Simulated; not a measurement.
Q: Coulomb parameter of the 4f shell of the praseodymium ion Pr2+ in the model configuration [Xe] 4f2 5d1, as a second difference U = [E(n + 0.25) + E(n - 0.25) - 2 E(n)] / (0.25)^2 with all orbitals relaxed. "Bare": the charge of the atom changes with n. "Screened": the 5d shell takes up the change at fixed total charge, which measures U(4f,4f) + U(5d,5d) - 2 U(4f,5d). Method: Dirac Kohn-Sham, PBE, spin-unpolarised, spherical densities, finite nucleus; open shells are shared between the two j in proportion to 2j + 1; Fermi nuclear charge, rms radius 4.8919 fm; computed with a radial shooting solver on a logarithmic mesh with Libxc functionals. Estimate both.

A: U(bare) = 15.828 eV, U(screened by 5d) = 4.434 eV.

Cost: 5 timed runs behind this took 0.17 s of wall time each, on one thread (processor not recorded).
